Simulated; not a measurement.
Cost and result up the ladder for Cu(C2H4)2 (C₄H₈Cu) (13 atoms). Total charge 0; doublet. Geometry: B3LYP-D4/def2-SVP.

```xyz
13

Cu    0.000    0.001    0.000
C    -1.561   -0.599    1.178
C    -1.874    0.620    0.538
H    -1.952   -1.548    0.795
H    -1.233   -0.613    2.223
H    -1.794    1.570    1.077
H    -2.513    0.635   -0.351
C     1.561    0.599   -1.179
C     1.873   -0.620   -0.538
H     1.234    0.612   -2.224
H     1.953    1.547   -0.795
H     2.512   -0.635    0.352
H     1.793   -1.570   -1.076
```

The program on 4 threads of Arm Neoverse V1 on a shared host. Times are rough, and most runs start from the orbitals of an earlier one. PBE0-D4/def2-TZVPD serves as the yardstick here, not as an exact answer. Differences are given only for rows in sets of like size (and for xTB, whose basis is part of the method), since another set adds its own error. Binding counts from free atoms at the same level (Cu doublet, C triplet, H doublet; other spins of the atoms weren't run), without zero-point energy or a counterpoise term.

The 6-31G sets use Cartesian d functions. B3LYP takes the VWN-RPA correlation. Correlated methods freeze 13 core orbitals. The rows differ in basis, and correlated rows in double-zeta sets carry the largest basis error.

Run but left out: HF/6-31G, MP2/def2-TZVP (⟨S²⟩ 0.96 to 1.23, where a pure state has 0.75).

Correlated methods converge slowly with the basis, most of all in double-zeta sets.

| level | functions | wall time | binding energy per atom (eV) | difference from PBE0-D4/def2-TZVPD (eV) | remarks |
| --- | --- | --- | --- | --- | --- |
| B3LYP-D4/6-31G | 81 | 2.4 s | 3.97 | – | – |
| PBE-D4/def2-SVP | 127 | 2.8 s | 4.04 | – | – |
| PBE0-D4/def2-SVP | 127 | 3.4 s | 3.95 | – | – |
| PBE-D4/def2-TZVP | 217 | 4.3 s | 3.98 | 0.08 | – |
| PBE-D4/def2-TZVPD | 268 | 7 s | 3.98 | 0.09 | – |
| PBE0-D4/def2-TZVP (with forces) | 217 | 9.5 s | 3.89 | 0.00 | – |
| r2SCAN-D4/def2-TZVP | 217 | 11 s | 3.92 | 0.03 | – |
| PBE0-D4/def2-TZVPD | 268 | 12 s | 3.90 | 0.00 | – |
| r2SCAN-D4/def2-TZVPD | 268 | 15 s | 3.93 | 0.03 | – |
| CCSD(T)/def2-SVP | 127 | 60 s | 3.70 | – | spin-contaminated (⟨S²⟩ 0.92) |
